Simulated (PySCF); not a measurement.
Isomers of C7H12N2, mass 124.100 u with the commonest isotopes. The calculation used PBE0-D3(BJ)/def2-SVP geometry optimisation, gas phase in PySCF. One conformer each, none proved a minimum here; rigid rotors.

**Question.** Order these by out-of-plane moment Σ m c² = (Ia + Ib − Ic)/2, largest first.
A. `[CH2:1]=[CH:2][C@H:3]1[CH:4]=[N:5][N:6]([CH2:7][CH3:8])[CH2:9]1` with C1–C2–C3–C4 120°, N5–N6–C7–C8 -68°, C2–C3–C4–N5 101°, C4–N5–N6–C7 157°, N5–N6–C9–C3 -26°, C2–C3–C9–N6 -92°
B. `[H]/[N:9]=[CH:8]/[CH2:7]/[CH:6]=[C:4](\[CH2:3][N:2]=[CH2:1])[CH3:5]` with C1–N2–C3–C4 124°, N2–C3–C4–C5 61°, C4–C6–C7–C8 80°, C6–C7–C8–N9 -116°
C. `CC(C)(C)c1cn[nH]c1`
D. `[CH2:1]=[CH:2][N:3]1[CH2:4][CH2:5][CH2:6][N:7]1[CH:8]=[CH2:9]` with C1–C2–N3–C4 -23°, C6–N7–C8–C9 138°, C2–N3–C4–C5 -145°, N3–C4–C5–C6 23°, C4–C5–C6–N7 -37°, C5–C6–N7–C8 -91°

**Answer.** C (55.29 u·Å²), D (51.58 u·Å²), A (37.56 u·Å²), B (30.46 u·Å²).

**Question.** Order these by rotational constant C, largest first.
A. `CC(C)(C)c1cn[nH]c1`
B. `[H]/[N:9]=[CH:8]/[CH2:7]/[CH:6]=[C:4](\[CH2:3][N:2]=[CH2:1])[CH3:5]` with C1–N2–C3–C4 124°, N2–C3–C4–C5 61°, C4–C6–C7–C8 80°, C6–C7–C8–N9 -116°
C. `[CH2:1]=[CH:2][N:3]1[CH2:4][CH2:5][CH2:6][N:7]1[CH:8]=[CH2:9]` with C1–C2–N3–C4 -23°, C6–N7–C8–C9 138°, C2–N3–C4–C5 -145°, N3–C4–C5–C6 23°, C4–C5–C6–N7 -37°, C5–C6–N7–C8 -91°
D. `[CH2:1]=[CH:2][C@H:3]1[CH:4]=[N:5][N:6]([CH2:7][CH3:8])[CH2:9]1` with C1–C2–C3–C4 120°, N5–N6–C7–C8 -68°, C2–C3–C4–N5 101°, C4–N5–N6–C7 157°, N5–N6–C9–C3 -26°, C2–C3–C9–N6 -92°

**Answer.** C (1113 MHz), A (1053 MHz), B (877.7 MHz), D (849.3 MHz).

**Question.** Order these by dipole moment, largest first.
A. `[CH2:1]=[CH:2][N:3]1[CH2:4][CH2:5][CH2:6][N:7]1[CH:8]=[CH2:9]` with C1–C2–N3–C4 -23°, C6–N7–C8–C9 138°, C2–N3–C4–C5 -145°, N3–C4–C5–C6 23°, C4–C5–C6–N7 -37°, C5–C6–N7–C8 -91°
B. `[CH2:1]=[CH:2][C@H:3]1[CH:4]=[N:5][N:6]([CH2:7][CH3:8])[CH2:9]1` with C1–C2–C3–C4 120°, N5–N6–C7–C8 -68°, C2–C3–C4–N5 101°, C4–N5–N6–C7 157°, N5–N6–C9–C3 -26°, C2–C3–C9–N6 -92°
C. `CC(C)(c1cn[nH]c1)C`
D. `[H]/[N:9]=[CH:8]/[CH2:7]/[CH:6]=[C:4](\[CH2:3][N:2]=[CH2:1])[CH3:5]` with C1–N2–C3–C4 124°, N2–C3–C4–C5 61°, C4–C6–C7–C8 80°, C6–C7–C8–N9 -116°

**Answer.** A (2.46 D), C (2.26 D), B (1.78 D), D (1.58 D).

```json
{"SMILES": "C=C[C@H]1C=NN(CC)C1", "point group": "C1", "Ia (u·Å²)": "109.99", "Ib (u·Å²)": "560.22", "Ic (u·Å²)": "595.09", "κ": "-0.97", "μa (D)": "0.22", "μb (D)": "1.50", "μc (D)": "0.94"}
{"SMILES": "C=CN1CCCN1C=C", "point group": "C1", "Ia (u·Å²)": "232.17", "Ib (u·Å²)": "325.15", "Ic (u·Å²)": "454.15", "κ": "-0.17", "μa (D)": "1.32", "μb (D)": "2.08", "μc (D)": "0.06"}
{"SMILES": "CC(C)(C)c1cn[nH]c1", "point group": "Cs", "Ia (u·Å²)": "162.23", "Ib (u·Å²)": "428.51", "Ic (u·Å²)": "480.16", "κ": "-0.88", "μa (D)": "0.53", "μb (D)": "2.19", "μc (D)": "0.00"}
{"SMILES": "[H]/N=C/C/C=C(/C)CN=C", "point group": "C1", "Ia (u·Å²)": "270.97", "Ib (u·Å²)": "365.75", "Ic (u·Å²)": "575.80", "κ": "0.02", "μa (D)": "1.14", "μb (D)": "0.76", "μc (D)": "0.80"}
```

Cost: 4 timed runs behind this (PBE0-D3(BJ)/def2-SVP geometry optimisation; inputs of 21 atoms) needed 1.8 to 3 min of wall time each, on one thread of Arm Neoverse V2 or Intel Xeon 6975P-C (where recorded). Some hosts were shared with other jobs.
